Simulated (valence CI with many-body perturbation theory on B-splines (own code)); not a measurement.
The numbers below are computed, except where a source is named.
# Hyperfine factors and g values of Pa XI

Level of theory: valence CI with perturbative core correlation (CI+MBPT): three valence electrons over a frozen Dirac-Fock core [Xe] 4f14 5d10, a basis of 8 s, 8 p, 9 d, 9 f, 6 g, 3 h, 2 i functions for each j, with the one-electron correlation potential Σ1, the two-electron term Σ2, the three-electron term Σ3, Breit, model QED; selected CI, second order for the rest, scaled by the run's own slope (own B-spline code, finite nucleus).

No measured spectrum was set against this ion. As an estimate, levels hold to about 250 cm⁻¹ or 0.2 % of their energy and the worst to 1 %, as in measured heavy ions of charge 2 to 7; those with d or f electrons hold less well. Core correlation moves these levels by up to 16000 cm⁻¹, and in measured spectra 5 to 20 % of such shifts remained as error; rates that hang on mixing are uncertain with them.

A/g_I is the dipole constant over the nuclear g factor μ/I (μ in nuclear magnetons, uniformly magnetised nucleus), B/Q the quadrupole constant per barn. Both hold the static response of the core; the bare values leave it out. Large factors of s and p1/2 electrons are usually good to 5 to 10 %; those of open d and f shells near neutrality can be off by tens of per cent, and small factors of p3/2, d and f electrons come from cancelling terms and can be off by a factor of two or in sign, in half-filled shells by more. B is blank for J = 1/2, where it vanishes, and for nearly pure S terms. Energies count from the lowest level.

Levels are named by their leading jj configuration (3d3/2^4 stands for four electrons in 3d with j = 3/2), which in mixed levels can hold well under half, so a name can repeat and another be missing. Letters in brackets count levels of one name in rising energy.

| Level | E (cm⁻¹) | g | A/g_I (MHz) | A/g_I bare | B/Q (MHz/b) | B/Q bare |
| --- | --- | --- | --- | --- | --- | --- |
| (6s^2 6p1/2) J=1/2 | 0 | 0.665 | 77300 | 72400 |  |  |
| (6s^2 6p3/2) J=3/2 | 100520 | 1.334 | 4780 | 3990 | 12300 | 10900 |
| (5f5/2 6s^2) J=5/2 | 156790 | 0.856 | 530 | 716 | 1620 | 1090 |
| (6s 6p1/2^2) J=1/2 | 162840 | 2.301 | 244000 | 226000 |  |  |
| (5f7/2 6s^2) J=7/2 | 163980 | 1.142 | 475 | 728 | 1970 | 1190 |
| (6s 6p1/2 6p3/2) J=3/2 [a] | 241810 | 1.671 | 57600 | 53000 | 10300 | 9160 |
| (6s 6p1/2 6p3/2) J=5/2 | 255790 | 1.380 | 69300 | 64200 | 4940 | 4310 |
| (6s 6p1/2 6p3/2) J=3/2 [b] | 274240 | 0.955 | -6560 | -6280 | 10600 | 9480 |
| (6s 6p1/2 6p3/2) J=1/2 | 280610 | 1.180 | -80100 | -75200 |  |  |
| (5f5/2 6s 6p1/2) J=5/2 [a] | 298250 | 0.703 | -17100 | -15800 | 962 | 482 |
| (5f7/2 6s 6p1/2) J=7/2 [a] | 306490 | 1.084 | 22800 | 21500 | -1610 | -1940 |
| (5f7/2 6s 6p1/2) J=7/2 [b] | 311810 | 1.216 | 33800 | 31800 | -313 | -734 |
| (5f5/2 6s 6p1/2) J=3/2 | 311990 | 0.614 | -58800 | -54600 | -796 | -941 |
| (5f5/2 6s 6p1/2) J=5/2 [b] | 313480 | 1.103 | 12000 | 11600 | 2780 | 2220 |
| (5f7/2 6s 6p1/2) J=9/2 | 319040 | 1.212 | 35500 | 33400 | -4980 | -5060 |
| (5f7/2 6s 6p1/2) J=5/2 | 326780 | 1.014 | -19200 | -17700 | -685 | -1030 |
| (5f7/2 6s 6p1/2) J=7/2 [c] | 328290 | 1.016 | 549 | 801 | 3570 | 2710 |
| (6s 6p3/2^2) J=5/2 | 346160 | 1.358 | 39500 | 36600 | 3130 | 2640 |
| (6s^2 6d3/2) J=3/2 | 349370 | 0.828 | -3540 | -3520 | -315 | -651 |
| (6s^2 6d5/2) J=5/2 | 372070 | 1.225 | 19100 | 17700 | 6210 | 5220 |
| (6s 6p3/2^2) J=1/2 | 383110 | 1.857 | 258000 | 241000 |  |  |
| (6s 6p3/2^2) J=3/2 | 385700 | 1.166 | -41900 | -39800 | -4410 | -4080 |
| (5f5/2 6s 6p3/2) J=7/2 [a] | 398140 | 1.158 | 26200 | 24400 | 2460 | 2050 |
| (5f7/2 6s 6p3/2) J=9/2 [a] | 400630 | 1.248 | 25600 | 24100 | 7070 | 5970 |
| (5f5/2 6s 6p3/2) J=5/2 [a] | 400710 | 1.099 | 11400 | 10600 | -2910 | -2600 |
| (5f5/2 6s 6p3/2) J=3/2 [a] | 404620 | 1.026 | 2440 | 2450 | -5010 | -4380 |
| (5f7/2 6s 6p3/2) J=11/2 | 405840 | 1.273 | 25000 | 23400 | 14200 | 12000 |
| (5f5/2 6s 6p3/2) J=1/2 | 406890 | -0.003 | -89100 | -82200 |  |  |
| (5f7/2 6s 6p3/2) J=7/2 [a] | 410110 | 1.199 | 25000 | 23500 | -3860 | -3690 |
| (5f7/2 6s 6p3/2) J=5/2 [a] | 413910 | 1.043 | -16400 | -15100 | -6360 | -5870 |
| (5f5/2 6s 6p3/2) J=9/2 | 417730 | 1.141 | 28900 | 26900 | 9630 | 8180 |
| (5f7/2 6s 6p3/2) J=3/2 | 428690 | 0.816 | -51400 | -47200 | 3430 | 2880 |
| (5f5/2 6s 6p3/2) J=5/2 [b] | 430350 | 0.965 | 11400 | 10700 | -7600 | -6990 |
| (5f5/2 6s 6p3/2) J=7/2 [b] | 431110 | 0.961 | -13300 | -12400 | 8950 | 7700 |
| (5f7/2 6s 6p3/2) J=7/2 [b] | 435490 | 1.076 | -13700 | -12600 | -6460 | -6250 |
| (5f7/2 6s 6p3/2) J=9/2 [b] | 438000 | 1.124 | -14300 | -13100 | 12500 | 10600 |
| (5f5/2 6s 6p3/2) J=3/2 [b] | 439700 | 0.786 | 28500 | 27000 | 3180 | 2630 |
| (6p1/2^2 6p3/2) J=3/2 | 441450 | 1.331 | 4120 | 3120 | 10900 | 9630 |
| (5f7/2 6s 6p3/2) J=5/2 [b] | 446370 | 1.190 | 23700 | 22700 | 4940 | 4060 |
| (5f5/2^2 6s) J=7/2 | 458200 | 0.673 | -26900 | -25100 | 1450 | 937 |

(1) Take the isotope of mass number 231, with I = 3/2, μ = 1.99 μN and Q = -1.72 b. What is the hyperfine structure of (6s 6p1/2^2) J=1/2?

Answers

(1) From the table A = 323000 MHz. Shifts from the centre of gravity in MHz: F = 1: -404000, F = 2: 242000.

The run behind this needed 3.5 min of wall time on one thread of Intel Xeon at 2.3 GHz. The host was shared with other jobs, which can slow a run.
